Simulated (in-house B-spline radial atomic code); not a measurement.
Ionisation energies along the 52-electron series, configuration 1s2 2s2 2p6 3s2 3p6 3d10 4s2 4p6 4d10 4f5/2(6), as differences of self-consistent energies. Dirac energy differences include first-order Breit, QED and recoil terms. NIST's values go from ground level to ground level; the uncertainty of those that are theory runs from under 0.1 % in few-electron ions to several per cent in heavy many-electron ones. Computed with a radial B-spline atomic code at the basis-set limit: Dirac-Hartree-Fock, jj configuration that fills j = l - 1/2 first, finite nuclei.

A number in brackets counts the electrons of a j subshell.

```json
{"ion": "Tl29+", "configuration after": "[Kr] 4d10 4f5/2(5)", "ionisation energy (eV)": "1040.4", "IE/(q+1)² (eV)": "1.156", "-ε less Coulomb ΔSCF (eV)": "2.857", "Breit and QED recoil part (eV)": "-0.18677", "tabulated value (eV)": "1060", "tabulated kind": "tabulated theory", "computed minus tabulated (eV)": "-19.6"}
{"ion": "Pb30+", "configuration after": "[Kr] 4d10 4f5/2(5)", "ionisation energy (eV)": "1104.9", "IE/(q+1)² (eV)": "1.1497", "-ε less Coulomb ΔSCF (eV)": "2.8714", "Breit and QED recoil part (eV)": "-0.21729", "tabulated value (eV)": "1120", "tabulated kind": "tabulated theory", "computed minus tabulated (eV)": "-15.1"}
{"ion": "Bi31+", "configuration after": "[Kr] 4d10 4f5/2(5)", "ionisation energy (eV)": "1171.0", "IE/(q+1)² (eV)": "1.1436", "-ε less Coulomb ΔSCF (eV)": "2.885", "Breit and QED recoil part (eV)": "-0.24998", "tabulated value (eV)": "1180", "tabulated kind": "tabulated theory", "computed minus tabulated (eV)": "-9.0"}
{"ion": "Po32+", "configuration after": "[Kr] 4d10 4f5/2(5)", "ionisation energy (eV)": "1239.0", "IE/(q+1)² (eV)": "1.1377", "-ε less Coulomb ΔSCF (eV)": "2.8981", "Breit and QED recoil part (eV)": "-0.28488", "tabulated value (eV)": "1250", "tabulated kind": "tabulated theory", "computed minus tabulated (eV)": "-11.0"}
{"ion": "At33+", "configuration after": "[Kr] 4d10 4f5/2(5)", "ionisation energy (eV)": "1308.7", "IE/(q+1)² (eV)": "1.1321", "-ε less Coulomb ΔSCF (eV)": "2.9106", "Breit and QED recoil part (eV)": "-0.32204", "tabulated value (eV)": "1320", "tabulated kind": "tabulated theory", "computed minus tabulated (eV)": "-11.3"}
{"ion": "Rn34+", "configuration after": "[Kr] 4d10 4f5/2(5)", "ionisation energy (eV)": "1380.1", "IE/(q+1)² (eV)": "1.1266", "-ε less Coulomb ΔSCF (eV)": "2.9225", "Breit and QED recoil part (eV)": "-0.36155", "tabulated value (eV)": "1390", "tabulated kind": "tabulated theory", "computed minus tabulated (eV)": "-9.9"}
{"ion": "Fr35+", "configuration after": "[Kr] 4d10 4f5/2(5)", "ionisation energy (eV)": "1453.3", "IE/(q+1)² (eV)": "1.1214", "-ε less Coulomb ΔSCF (eV)": "2.934", "Breit and QED recoil part (eV)": "-0.4034", "tabulated value (eV)": "1460", "tabulated kind": "tabulated theory", "computed minus tabulated (eV)": "-6.7"}
{"ion": "Ra36+", "configuration after": "[Kr] 4d10 4f5/2(5)", "ionisation energy (eV)": "1528.2", "IE/(q+1)² (eV)": "1.1163", "-ε less Coulomb ΔSCF (eV)": "2.945", "Breit and QED recoil part (eV)": "-0.44767", "tabulated value (eV)": "1530", "tabulated kind": "tabulated theory", "computed minus tabulated (eV)": "-1.8"}
{"ion": "Ac37+", "configuration after": "[Kr] 4d10 4f5/2(5)", "ionisation energy (eV)": "1604.9", "IE/(q+1)² (eV)": "1.1114", "-ε less Coulomb ΔSCF (eV)": "2.9555", "Breit and QED recoil part (eV)": "-0.4944", "tabulated value (eV)": "1610", "tabulated kind": "tabulated theory", "computed minus tabulated (eV)": "-5.1"}
{"ion": "Th38+", "configuration after": "[Kr] 4d10 4f5/2(5)", "ionisation energy (eV)": "?", "IE/(q+1)² (eV)": "?", "-ε less Coulomb ΔSCF (eV)": "?", "Breit and QED recoil part (eV)": "?", "tabulated value (eV)": "?", "tabulated kind": "tabulated theory", "computed minus tabulated (eV)": "?"}
{"ion": "Pa39+", "configuration after": "[Kr] 4d10 4f5/2(5)", "ionisation energy (eV)": "1763.5", "IE/(q+1)² (eV)": "1.1022", "-ε less Coulomb ΔSCF (eV)": "2.9754", "Breit and QED recoil part (eV)": "-0.59552", "tabulated value (eV)": "1760", "tabulated kind": "tabulated theory", "computed minus tabulated (eV)": "3.5"}
{"ion": "U40+", "configuration after": "[Kr] 4d10 4f5/2(5)", "ionisation energy (eV)": "?", "IE/(q+1)² (eV)": "?", "-ε less Coulomb ΔSCF (eV)": "?", "Breit and QED recoil part (eV)": "?", "tabulated value (eV)": "?", "tabulated kind": "tabulated theory", "computed minus tabulated (eV)": "?"}
{"ion": "Np41+", "configuration after": "[Kr] 4d10 4f5/2(5)", "ionisation energy (eV)": "1929.0", "IE/(q+1)² (eV)": "1.0935", "-ε less Coulomb ΔSCF (eV)": "2.9937", "Breit and QED recoil part (eV)": "-0.70717", "tabulated value (eV)": "1910", "tabulated kind": "tabulated theory", "computed minus tabulated (eV)": "19.0"}
{"ion": "Pu42+", "configuration after": "[Kr] 4d10 4f5/2(5)", "ionisation energy (eV)": "2014.4", "IE/(q+1)² (eV)": "1.0894", "-ε less Coulomb ΔSCF (eV)": "3.0024", "Breit and QED recoil part (eV)": "-0.76713", "tabulated value (eV)": "1990", "tabulated kind": "tabulated theory", "computed minus tabulated (eV)": "24.4"}
{"ion": "Am43+", "configuration after": "[Kr] 4d10 4f5/2(5)", "ionisation energy (eV)": "2101.5", "IE/(q+1)² (eV)": "1.0855", "-ε less Coulomb ΔSCF (eV)": "3.0108", "Breit and QED recoil part (eV)": "-0.82984", "tabulated value (eV)": "2070", "tabulated kind": "tabulated theory", "computed minus tabulated (eV)": "31.5"}
{"ion": "Cm44+", "configuration after": "[Kr] 4d10 4f5/2(5)", "ionisation energy (eV)": "?", "IE/(q+1)² (eV)": "?", "-ε less Coulomb ΔSCF (eV)": "?", "Breit and QED recoil part (eV)": "?", "tabulated value (eV)": "?", "tabulated kind": "tabulated theory", "computed minus tabulated (eV)": "?"}
{"ion": "Bk45+", "configuration after": "[Kr] 4d10 4f5/2(5)", "ionisation energy (eV)": "2280.9", "IE/(q+1)² (eV)": "1.0779", "-ε less Coulomb ΔSCF (eV)": "3.0265", "Breit and QED recoil part (eV)": "-0.96377", "tabulated value (eV)": "2240", "tabulated kind": "tabulated theory", "computed minus tabulated (eV)": "40.9"}
{"ion": "Cf46+", "configuration after": "[Kr] 4d10 4f5/2(5)", "ionisation energy (eV)": "2373.2", "IE/(q+1)² (eV)": "1.0743", "-ε less Coulomb ΔSCF (eV)": "3.034", "Breit and QED recoil part (eV)": "-1.0352", "tabulated value (eV)": "2320", "tabulated kind": "tabulated theory", "computed minus tabulated (eV)": "53.2"}
```

Q: Fill in the row of Th38+.

A: ionisation energy (eV): 1683.3; IE/(q+1)² (eV): 1.1067; -ε less Coulomb ΔSCF (eV): 2.9657; Breit and QED recoil part (eV): -0.5437; tabulated value (eV): 1680; computed minus tabulated (eV): 3.3.

Q: Fill in the row of U40+.

A: ionisation energy (eV): 1845.4; IE/(q+1)² (eV): 1.0978; -ε less Coulomb ΔSCF (eV): 2.9847; Breit and QED recoil part (eV): -0.65005; tabulated value (eV): 1830; computed minus tabulated (eV): 15.4.

Q: Fill in the row of Cm44+.

A: ionisation energy (eV): 2190.3; IE/(q+1)² (eV): 1.0816; -ε less Coulomb ΔSCF (eV): 3.0188; Breit and QED recoil part (eV): -0.89533; tabulated value (eV): 2160; computed minus tabulated (eV): 30.3.

Time and hardware: 36 timed runs behind this needed 0.41 to 2.5 s of wall time each (median 0.7 s), on one thread (processor not recorded).
